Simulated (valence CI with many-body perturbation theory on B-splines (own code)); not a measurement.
Which ion has this spectrum?

A relativistic CI+MBPT calculation for an atom or ion with 33 electrons gives these levels (eV):

```tsv
J	Parity	E	g
3/2	odd	0.00	1.33
3/2	even	246.94	0.78
5/2	even	350.38	1.19
3/2	odd	454.97	1.46
5/2	odd	462.74	1.19
1/2	odd	473.32	0.65
5/2	odd	618.63	0.85
5/2	even	626.55	1.46
1/2	even	649.88	2.02
7/2	odd	650.64	1.14
3/2	even	651.72	1.18
5/2	even	700.04	0.96
3/2	even	701.50	0.89
1/2	even	701.51	0.19
```

The energies are calculated, and their last digits are not significant.

(1) Which is it?
A. Es66+
B. No69+
C. Cf65+
D. Cm63+

## Answers

(1) A. Es66+, ground level (4s^2 4p1/2^2 4p3/2) J=3/2.

Cost: the run behind this needed 3.9 min of wall time on one thread of Intel Xeon Platinum 8488C (Sapphire Rapids). The host was shared with other jobs, which can slow a run.
